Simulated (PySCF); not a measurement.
Choosing a molecule for a target property.

Each SMILES stands for a single optimised conformer of the isolated species, non-relativistic unless stated; the electronic structure was computed with PySCF and density fitting.

Dipoles, sizes and rotational constants follow the conformer. The torsions of the flexible species, by atom-mapped SMILES:
- `[CH:1]1=[CH:2][CH2:3][C:4]([CH:5]2[CH2:6][CH2:7]2)=[CH:8]1`: C3–C4–C5–C6 145°
- `[CH:1]#[C:2][CH2:3]/[CH:4]=[CH:5]/[CH:6]1[CH2:7][CH2:8]1`: C2–C3–C4–C5 120°, C4–C5–C6–C7 -145°
- `[CH3:1][O:2][Si@@H:3]([OH:4])[n:5]1[cH:6][cH:7][c:8]([CH3:9])[cH:10]1`: C1–O2–Si3–O4 54°, O2–Si3–N5–C6 20°, H–O4–Si3–O2 163°
- `[CH2:1]=[CH:2][c:3]1[cH:4][cH:5][cH:6][cH:7][c:8]1[O:9][CH:10]([F:11])[F:12]`: C1–C2–C3–C4 -23°, C7–C8–O9–C10 101°, C8–O9–C10–F11 -88°
- `[N:1]#[C:2][C:3]([NH2:4])=[O:5]`: H–N4–C3–C2 180°, H–N4–C3–C2 0°
- `[CH3:1][CH2:2]/[CH:3]=[CH:4]\[C:5](=[O:6])[OH:7]`: C1–C2–C3–C4 115°, C3–C4–C5–O6 178°, H–O7–C5–C4 -179°

The conformers of `CC#C[C@H]1C=CCC1` and `ClC(Cl)[C@@]12C[C@H](Cl)C[C@@H]1C2` aren't listed.

Question: Wanted: HOMO–LUMO gap below 6 eV (PBE0/pcSseg-1) and HOMO energy above -5.9 eV (PBE0/pcSseg-1), at GFN2-xTB geometries. Which candidate meets both?
A. `[C@H]1(CCC=C1)C#CC`
B. `ClC(Cl)[C@@]12C[C@H](Cl)C[C@@H]1C2`
C. `C=Cc1ccccc1OC(F)F`
D. `CO[Si@@H](O)N1C=CC(C)=C1`
E. `C1=CCC(C2CC2)=C1`
F. `C#CC/C=C/C1CC1`

Answer: E. Computed values:
```
                           species  HOMO–LUMO gap  HOMO energy
                  C1=CCC(C2CC2)=C1        5.44 eV     -5.80 eV
                 C=Cc1ccccc1OC(F)F        5.65 eV     -7.10 eV
          CO[Si@@H](O)N1C=CC(C)=C1        6.74 eV     -5.97 eV
                    C#CC/C=C/C1CC1        7.17 eV     -6.81 eV
                [C@H]1(CCC=C1)C#CC        7.52 eV     -6.95 eV
ClC(Cl)[C@@]12C[C@H](Cl)C[C@@H]1C2        8.36 eV     -8.31 eV
```

Question: Wanted: dipole moment between 1.4 D and 4 D (PBE0/pcSseg-1) and smallest rotational constant above 1 GHz (GFN2-xTB), at GFN2-xTB geometries. Which candidate meets both?
A. `CO[Si@@H](O)n1ccc(C)c1`
B. `N#CC(N)=O`
C. `CC/C=C\C(=O)O`
D. `C1=CCC(C2CC2)=C1`

Answer: C. Computed values:
| species | dipole moment | smallest rotational constant |
| --- | --- | --- |
| C1=CCC(C2CC2)=C1 | 0.91 D | 1.210 GHz |
| CO[Si@@H](O)n1ccc(C)c1 | 1.96 D | 0.532 GHz |
| CC/C=C\C(=O)O | 2.75 D | 1.283 GHz |
| N#CC(N)=O | 4.58 D | 3.150 GHz |

Timing: 8 timed runs behind this (PBE0/pcSseg-1 NMR shielding; inputs of 7 to 21 atoms) took 3.9 to 94 s of wall time each (median 32 s), on one thread of Arm Neoverse N1 or Intel Xeon Platinum 8488C (where recorded). Some hosts were shared with other jobs, which can slow a run.
